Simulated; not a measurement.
Species: neutral hassium. Configuration: [Rn] 5f14 6d6 7s2 (the NIST ground configuration).

Calculated with a radial shooting solver on a logarithmic mesh with Libxc functionals: scalar-relativistic Kohn-Sham, PBE, spin-polarised, spherical densities, point nucleus; open shells are filled with parallel spins first (spin-orbit coupling, left out, can overturn this in heavy ions); hard spherical wall at 2 bohr.

Energy parts (Ry):
total: -85204.9421
kinetic: 111135.4243
electron-nucleus: -226327.0243
Hartree: 31273.7617
exchange-correlation: -1287.1037

Orbitals (lengths in bohr, moments of r in powers of bohr; r(max) is where P^2 peaks):
orbital  occ.  eigenvalue (Ry)    r(max)      <r>       <r^4>
1s up       1        -12867.62  0.005744  0.01044   7.694e-08
1s down     1        -12867.62  0.005744  0.01044   7.694e-08
2s up       1        -2568.286   0.03662  0.04387   9.621e-06
2s down     1        -2568.262   0.03662  0.04387   9.621e-06
2p up       3        -1965.050   0.03347  0.04359  0.00001108
2p down     3        -1965.028   0.03347  0.04359  0.00001108
3s up       1        -676.0690    0.1055   0.1142   0.0003419
3s down     1        -676.0588    0.1055   0.1142   0.0003419
3p up       3        -514.5395    0.1133   0.1232   0.0004878
3p down     3        -514.5290    0.1133   0.1232   0.0004878
3d up       5        -411.1701   0.09362   0.1133   0.0003895
3d down     5        -411.1520   0.09362   0.1133   0.0003895
4s up       1        -184.4299    0.2341   0.2442    0.006459
4s down     1        -184.4088    0.2341   0.2442    0.006459
4p up       3        -132.2381    0.2599   0.2722     0.01022
4p down     3        -132.2196    0.2599   0.2722     0.01022
4d up       5        -92.87970    0.2625   0.2811     0.01247
4d down     5        -92.85745    0.2625   0.2811     0.01246
4f up       7        -55.19988    0.2221   0.2683     0.01173
4f down     7        -55.17807    0.2221   0.2683     0.01172
5s up       1        -41.60379    0.4699   0.4873     0.09802
5s down     1        -41.55136    0.4699   0.4873     0.09809
5p up       3        -24.58947    0.5360   0.5631      0.1797
5p down     3        -24.54401    0.5361   0.5633      0.1797
5d up       5        -10.67451    0.5933   0.6454      0.3332
5d down     5        -10.63154    0.5936   0.6449      0.3309
6s up       1         -3.12764    0.9707    1.020       1.711
6s down     1         -2.98671    0.9657    1.015       1.682
6p up       3          1.29076     1.167    1.160       2.647
6p down     3          1.50043     1.160    1.156       2.621
5f up       7          1.92464    0.6826   0.8151      0.9134
5f down     7          2.00226    0.6820   0.8097      0.8881
6d up       5          5.76284     1.330    1.243       3.437
6d down     1          6.00460     1.327    1.241       3.424
7s up       1          9.87056     1.535    1.255       4.120
7s down     1         10.05413     1.534    1.258       4.143
6f up       0         11.32413     1.461    1.224       3.795
6f down     0         11.54675     1.460    1.228       3.813
7p up       0         14.79388     1.600    1.224       4.054
7p down     0         14.95055     1.599    1.227       4.074
7d up       0         20.38182     1.645    1.192       3.900
7d down     0         20.53241     1.645    1.193       3.908

The highest occupied level is 7s down at 136.79 eV. The density falls to 0.001 e/bohr^3 at r = 1.98 bohr.

Time and hardware: the calculation behind this needed 0.5 s on one thread (processor not recorded).
